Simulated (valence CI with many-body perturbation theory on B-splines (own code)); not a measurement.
## Rf⁹⁸⁺: calculated level list

Level of theory: configuration interaction combined with many-body perturbation theory (CI+MBPT): four valence electrons over a frozen Dirac-Fock core [He], a basis of 11 s, 11 p, 10 d, 8 f, 5 g, 2 h functions for each j, with the one-electron correlation potential Σ1, the two-electron term Σ2, the three-electron term Σ3, Breit, model QED; selected CI, second order for the rest, scaled by the run's own slope (own B-spline code, finite nucleus).

The last digits are not significant, and no measured levels were compared; by estimate large intervals hold to a few tenths of a per cent, small ones and those within an open d or f shell to about a per cent. Among the levels kept, up to 1200 cm⁻¹ of a level comes from second order outside the variational space, and about a tenth of that is noise between levels of different J, which matters for small intervals.

Levels 91 to 135 of 160, with energies above the lowest level, (2s^2 2p1/2^2) J=0. "Leading %" is the weight of the configuration and term that name the level; weights of strongly mixed levels are sums over their largest components and can fall short, so below about 35 % the name and the second component can differ from the true leading terms, or belong to a minority configuration. In the jj column 3d3/2^4 stands for four electrons in 3d with j = 3/2.

| No. | Configuration | Term | J | E (Ry) | Leading % | Second component | Leading jj |
| --- | --- | --- | --- | --- | --- | --- | --- |
| 91 | 2s2p²4d | ³D | 2 | 2546.4 | 27 | 23 % 2s2p²4d ³F | 2s 2p1/2^2 4d5/2 (100 %) |
| 92 | 2s2p²4f | ³F° | 3 | 2547.0 | 29 | 16 % 2s2p²4f ³G° | 2s 2p1/2^2 4f5/2 (100 %) |
| 93 | 2s²2p3p | ¹S | 0 | 2547.1 | 66 | 33 % 2s²2p3p ³P | 2s^2 2p3/2 3p3/2 (99 %) |
| 94 | 2s2p²4f | ³F° | 2 | 2547.2 | 47 | 30 % 2s2p²4f ⁵G° | 2s 2p1/2^2 4f5/2 (100 %) |
| 95 | 2s²2p3d | ³D° | 2 | 2550.1 | 52 | 21 % 2s²2p3d ¹D° | 2s^2 2p3/2 3d3/2 (99 %) |
| 96 | 2s²2p3d | ³F° | 3 | 2550.8 | 53 | 37 % 2s²2p3d ¹F° | 2s^2 2p3/2 3d3/2 (98 %) |
| 97 | 2s²2p3d | ³P° | 1 | 2551.5 | 54 | 39 % 2s²2p3d ³D° | 2s^2 2p3/2 3d3/2 (99 %) |
| 98 | 2s²2p3d | ³P° | 0 | 2552.5 | 99 |  | 2s^2 2p3/2 3d3/2 (99 %) |
| 99 | 2s2p²4f | ³F° | 4 | 2554.0 | 41 | 16 % 2s2p²4f ⁵D° | 2s 2p1/2^2 4f7/2 (100 %) |
| 100 | 2s2p²4f | ³F° | 3 | 2554.2 | 27 | 21 % 2s2p²4f ³G° | 2s 2p1/2^2 4f7/2 (100 %) |
| 101 | 2s2p²3p | ⁵D° | 3 | 2566.1 | 49 | 32 % 2s2p²3p ⁵P° | 2s 2p1/2 2p3/2 3p3/2 (100 %) |
| 102 | 2s2p²3p | ³P° | 1 | 2567.4 | 28 | 26 % 2s2p²3p ⁵P° | 2s 2p1/2 2p3/2 3p3/2 (100 %) |
| 103 | 2s2p²3p | ³F° | 4 | 2568.8 | 65 | 34 % 2s2p²3p ⁵D° | 2s 2p1/2 2p3/2 3p3/2 (100 %) |
| 104 | 2s2p²3p | ³D° | 2 | 2569.1 | 46 | 16 % 2s2p²3p ⁵P° | 2s 2p1/2 2p3/2 3p3/2 (100 %) |
| 105 | 2s2p²3p | ³P° | 2 | 2571.0 | 48 | 18 % 2s2p²3p ⁵S° | 2s 2p1/2 2p3/2 3p3/2 (100 %) |
| 106 | 2s2p²3p | ³P° | 0 | 2571.1 | 77 | 14 % 2s2p²3p ⁵D° | 2s 2p1/2 2p3/2 3p3/2 (100 %) |
| 107 | 2s2p²3p | ³D° | 3 | 2572.3 | 57 | 24 % 2s2p²3p ¹F° | 2s 2p1/2 2p3/2 3p3/2 (100 %) |
| 108 | 2s2p²3p | ¹P° | 1 | 2572.8 | 43 | 14 % 2s2p²3p ³D° | 2s 2p1/2 2p3/2 3p3/2 (100 %) |
| 109 | 2s2p²3d | ⁵F | 2 | 2575.5 | 42 | 18 % 2s2p²3d ³P | 2s 2p1/2 2p3/2 3d3/2 (100 %) |
| 110 | 2s2p²3d | ⁵D | 1 | 2576.2 | 45 | 22 % 2s2p²3d ⁵F | 2s 2p1/2 2p3/2 3d3/2 (100 %) |
| 111 | 2s2p²3d | ⁵F | 3 | 2576.3 | 44 | 21 % 2s2p²3d ³F | 2s 2p1/2 2p3/2 3d3/2 (100 %) |
| 112 | 2s2p²3d | ⁵D | 0 | 2576.9 | 81 | 17 % 2s2p²3d ³P | 2s 2p1/2 2p3/2 3d3/2 (100 %) |
| 113 | 2s2p²3d | ³G | 4 | 2578.6 | 34 | 24 % 2s2p²3d ¹G | 2s 2p1/2 2p3/2 3d3/2 (100 %) |
| 114 | 2s2p²3d | ³D | 3 | 2579.3 | 35 | 27 % 2s2p²3d ³F | 2s 2p1/2 2p3/2 3d3/2 (100 %) |
| 115 | 2s2p²3p | ³D° | 3 | 2579.6 | 47 | 32 % 2s2p²3p ³F° | 2s 2p1/2 2p3/2 3p3/2 (99 %) |
| 116 | 2s2p²3p | ³D° | 2 | 2579.8 | 37 | 29 % 2s2p²3p ³P° | 2s 2p1/2 2p3/2 3p3/2 (100 %) |
| 117 | 2s2p²3d | ³D | 2 | 2580.2 | 36 | 16 % 2s2p²3d ⁵P | 2s 2p1/2 2p3/2 3d3/2 (100 %) |
| 118 | 2s2p²3d | ³P | 1 | 2581.4 | 35 | 27 % 2s2p²3d ⁵P | 2s 2p1/2 2p3/2 3d3/2 (100 %) |
| 119 | 2s2p²3p | ¹D° | 2 | 2581.7 | 43 | 20 % 2s2p²3p ³D° | 2s 2p1/2 2p3/2 3p3/2 (97 %) |
| 120 | 2s2p²3p | ³P° | 0 | 2581.7 | 79 | 20 % 2s2p²3p ¹S° | 2s 2p1/2 2p3/2 3p3/2 (100 %) |
| 121 | 2s2p²3p | ³S° | 1 | 2582.2 | 33 | 25 % 2s2p²3p ³P° | 2s 2p1/2 2p3/2 3p3/2 (99 %) |
| 122 | 2s2p²3p | ³P° | 1 | 2582.7 | 47 | 28 % 2s2p²3p ¹P° | 2s 2p1/2 2p3/2 3p3/2 (99 %) |
| 123 | 2s²2p3d | ³F° | 4 | 2584.6 | 99 |  | 2s^2 2p3/2 3d5/2 (99 %) |
| 124 | 2s²2p3d | ¹D° | 2 | 2586.1 | 43 | 41 % 2s²2p3d ³P° | 2s^2 2p3/2 3d5/2 (96 %) |
| 125 | 2s²2p3d | ³D° | 3 | 2587.6 | 68 | 28 % 2s²2p3d ¹F° | 2s^2 2p3/2 3d5/2 (98 %) |
| 126 | 2s2p²3d | ³F | 2 | 2588.0 | 67 | 9 % 2s2p²3d ¹D | 2s 2p1/2 2p3/2 3d3/2 (100 %) |
| 127 | 2s2p²3d | ³G | 3 | 2588.1 | 49 | 25 % 2s2p²3d ¹F | 2s 2p1/2 2p3/2 3d3/2 (100 %) |
| 128 | 2s2p²3d | ³D | 1 | 2589.1 | 35 | 24 % 2s2p²3d ¹P | 2s 2p1/2 2p3/2 3d3/2 (100 %) |
| 129 | 2s²2p3d | ¹P° | 1 | 2589.5 | 59 | 28 % 2s²2p3d ³P° | 2s^2 2p3/2 3d5/2 (97 %) |
| 130 | 2s2p²3d | ³D | 1 | 2590.3 | 51 | 20 % 2s2p²3d ¹P | 2s 2p1/2 2p3/2 3d3/2 (100 %) |
| 131 | 2s2p²3d | ³F | 2 | 2590.4 | 31 | 21 % 2s2p²3d ¹D | 2s 2p1/2 2p3/2 3d3/2 (100 %) |
| 132 | 2s2p²3d | ³P | 0 | 2591.3 | 77 | 23 % 2s2p²3d ¹S | 2s 2p1/2 2p3/2 3d3/2 (100 %) |
| 133 | 2s2p²3d | ⁵D | 4 | 2609.9 | 44 | 37 % 2s2p²3d ⁵F | 2s 2p1/2 2p3/2 3d5/2 (100 %) |
| 134 | 2s2p²3d | ³P | 2 | 2612.7 | 29 | 21 % 2s2p²3d ³F | 2s 2p1/2 2p3/2 3d5/2 (99 %) |
| 135 | 2s2p²3d | ³G | 5 | 2612.7 | 66 | 34 % 2s2p²3d ⁵F | 2s 2p1/2 2p3/2 3d5/2 (100 %) |

Timing: the run behind this took 1.7 min on one thread of AMD EPYC 7R43 (Zen 3). The host was shared with other jobs.
